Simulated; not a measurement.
Results of a calculation; reference values are marked as such.
Problem. The mean radii <r> (bohr) of the occupied orbitals of an atom or ion are listed with their occupations. Code: a radial shooting solver on a logarithmic mesh with Libxc functionals. Model: Dirac Kohn-Sham, PBEsol, spin-unpolarised, spherical densities, finite nucleus; Fermi nuclear charge, rms radius of each element as measured or else 0.836 A^(1/3) + 0.57 fm.

orbital  occ.      <r>
1s1/2       2  0.01366
2s1/2       2  0.05657
2p1/2       2  0.04577
2p3/2       4  0.05600
3s1/2       2   0.1473
3p1/2       2   0.1383
3p3/2       4   0.1567
3d3/2       4   0.1351
3d5/2       6   0.1405
4s1/2       2   0.3202
4p1/2       2   0.3184
4p3/2       4   0.3549
4d3/2       4   0.3517
4d5/2       6   0.3627
4f5/2       6   0.3521
4f7/2       8   0.3575
5s1/2       2   0.6680
5p1/2       2   0.6947
5p3/2       4   0.7738
5d3/2       4   0.8670
5d5/2       6   0.8949
6s1/2       1    1.454
6p1/2       2    1.606
6p3/2       4    1.808
5f5/2       3    1.346
7s1/2       1    3.185

Name the element and its charge. Open shells, if any, fill j = l - 1/2 first.

Solution. Z = 92, uranium, charge +3: U3+ in [Xe] 4f14 5d10 5f3 6s1 6p6 7s1. The 1s radius gives Z: for a bare nucleus <r> = (2 gamma + 1)/(2Z) with gamma = sqrt(1 - (Z/c)^2), 0.01349 bohr for Z = 92, and screening makes it slightly larger (0.01366 here). The occupations add up to 89, and the charge is Z minus that.

Timing: the calculation behind this needed 0.18 s of wall time on one thread (processor not recorded).
